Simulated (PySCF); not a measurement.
Isomers of C4H8F2OSi.

All values: PBE0/pcSseg-1 (PySCF) at GFN2-xTB geometries, gas phase, one conformer each.

Question: Rank by LUMO energy, lowest first.
A. `[F:1][C@@H:2]([CH2:3][SiH3:4])[C@@H:5]1[O:6][C@@H:7]1[F:8]` with F1–C2–C3–Si4 -61°, F1–C2–C5–O6 168°
B. `[F:1][CH2:2][O:3][C@@H:4]1[SiH2:5][CH2:6][C@H:7]1[F:8]` with F1–C2–O3–C4 -83°, C2–O3–C4–Si5 169°, O3–C4–Si5–C6 -130°, C4–Si5–C6–C7 11°, Si5–C6–C7–F8 -133°, O3–C4–C7–C6 131°
C. `[CH3:1]/[C:2]([F:3])=[C:4](/[CH2:5][F:6])[SiH2:7][OH:8]` with C2–C4–C5–F6 -142°, C2–C4–Si7–O8 -171°, C4–Si7–O8–H -45°
D. `[CH3:1][O:2][Si@@H:3]([F:4])[CH2:5]/[CH:6]=[CH:7]/[F:8]` with C1–O2–Si3–F4 57°, O2–Si3–C5–C6 -175°, Si3–C5–C6–C7 -111°
E. `[CH3:1][C@@H:2]([F:3])[Si@@H:4]([CH:5]=[O:6])[CH2:7][F:8]` with C1–C2–Si4–C5 -61°, C2–Si4–C5–O6 113°, C2–Si4–C7–F8 51°

Answer: E (-1.76 eV), C (-0.28 eV), B (0.04 eV), D (0.28 eV), A (0.81 eV).

Question: Rank by the lowest IAO charge on any atom, lowest value first.
A. `[F:1][C@@H:2]([CH2:3][SiH3:4])[C@@H:5]1[O:6][C@@H:7]1[F:8]` with F1–C2–C3–Si4 -61°, F1–C2–C5–O6 168°
B. `[CH3:1][C@@H:2]([F:3])[Si@@H:4]([CH:5]=[O:6])[CH2:7][F:8]` with C1–C2–Si4–C5 -61°, C2–Si4–C5–O6 113°, C2–Si4–C7–F8 51°
C. `[CH3:1]/[C:2]([F:3])=[C:4](/[CH2:5][F:6])[SiH2:7][OH:8]` with C2–C4–C5–F6 -142°, C2–C4–Si7–O8 -171°, C4–Si7–O8–H -45°
D. `[CH3:1][O:2][Si@@H:3]([F:4])[CH2:5]/[CH:6]=[CH:7]/[F:8]` with C1–O2–Si3–F4 57°, O2–Si3–C5–C6 -175°, Si3–C5–C6–C7 -111°

Answer: C (-0.790 e), D (-0.640 e), A (-0.554 e), B (-0.434 e).

Question: Rank by dipole moment, lowest first.
A. `[F:1][C@@H:2]([CH2:3][SiH3:4])[C@@H:5]1[O:6][C@@H:7]1[F:8]` with F1–C2–C3–Si4 -61°, F1–C2–C5–O6 168°
B. `[F:1][CH2:2][O:3][C@@H:4]1[SiH2:5][CH2:6][C@H:7]1[F:8]` with F1–C2–O3–C4 -83°, C2–O3–C4–Si5 169°, O3–C4–Si5–C6 -130°, C4–Si5–C6–C7 11°, Si5–C6–C7–F8 -133°, O3–C4–C7–C6 131°
C. `[CH3:1][O:2][Si@@H:3]([F:4])[CH2:5]/[CH:6]=[CH:7]/[F:8]` with C1–O2–Si3–F4 57°, O2–Si3–C5–C6 -175°, Si3–C5–C6–C7 -111°
D. `[CH3:1][C@@H:2]([F:3])[Si@@H:4]([CH:5]=[O:6])[CH2:7][F:8]` with C1–C2–Si4–C5 -61°, C2–Si4–C5–O6 113°, C2–Si4–C7–F8 51°
E. `[CH3:1]/[C:2]([F:3])=[C:4](/[CH2:5][F:6])[SiH2:7][OH:8]` with C2–C4–C5–F6 -142°, C2–C4–Si7–O8 -171°, C4–Si7–O8–H -45°

Answer: D (0.60 D), A (1.44 D), E (1.60 D), B (2.15 D), C (3.06 D).

All values together:

| SMILES | μ (D) | HOMO (eV) | LUMO (eV) | lowest IAO charge (e) | highest IAO charge (e) | lowest Hirshfeld charge (e) | highest Hirshfeld charge (e) |
| --- | --- | --- | --- | --- | --- | --- | --- |
| F[C@@H](C[SiH3])[C@@H]1O[C@@H]1F | 1.44 | -8.65 | 0.81 | -0.554 (C) | +0.606 (Si) | -0.167 (C) | +0.318 (Si) |
| C/C(F)=C(/CF)[SiH2]O | 1.60 | -7.43 | -0.28 | -0.790 (O) | +1.026 (Si) | -0.308 (O) | +0.389 (Si) |
| CO[Si@@H](F)C/C=C/F | 3.06 | -7.11 | 0.28 | -0.640 (O) | +1.403 (Si) | -0.226 (O) | +0.485 (Si) |
| C[C@@H](F)[Si@@H](C=O)CF | 0.60 | -7.17 | -1.76 | -0.434 (C) | +0.826 (Si) | -0.206 (O) | +0.356 (Si) |
| FCO[C@@H]1[SiH2]C[C@H]1F | 2.15 | -8.15 | 0.04 | -0.566 (C) | +0.742 (Si) | -0.172 (C) | +0.357 (Si) |

Conformers: `[F:1][C@@H:2]([CH2:3][SiH3:4])[C@@H:5]1[O:6][C@@H:7]1[F:8]` with F1–C2–C3–Si4 -61°, F1–C2–C5–O6 168°; `[CH3:1]/[C:2]([F:3])=[C:4](/[CH2:5][F:6])[SiH2:7][OH:8]` with C2–C4–C5–F6 -142°, C2–C4–Si7–O8 -171°, C4–Si7–O8–H -45°; `[CH3:1][O:2][Si@@H:3]([F:4])[CH2:5]/[CH:6]=[CH:7]/[F:8]` with C1–O2–Si3–F4 57°, O2–Si3–C5–C6 -175°, Si3–C5–C6–C7 -111°; `[CH3:1][C@@H:2]([F:3])[Si@@H:4]([CH:5]=[O:6])[CH2:7][F:8]` with C1–C2–Si4–C5 -61°, C2–Si4–C5–O6 113°, C2–Si4–C7–F8 51°; `[F:1][CH2:2][O:3][C@@H:4]1[SiH2:5][CH2:6][C@H:7]1[F:8]` with F1–C2–O3–C4 -83°, C2–O3–C4–Si5 169°, O3–C4–Si5–C6 -130°, C4–Si5–C6–C7 11°, Si5–C6–C7–F8 -133°, O3–C4–C7–C6 131°.

Cost: 5 timed runs behind this (PBE0/pcSseg-1 NMR shielding; inputs of 16 atoms) took 33 to 56 s of wall time each (median 37 s), on one thread of various Arm Neoverse processors. The hosts were shared with other jobs.
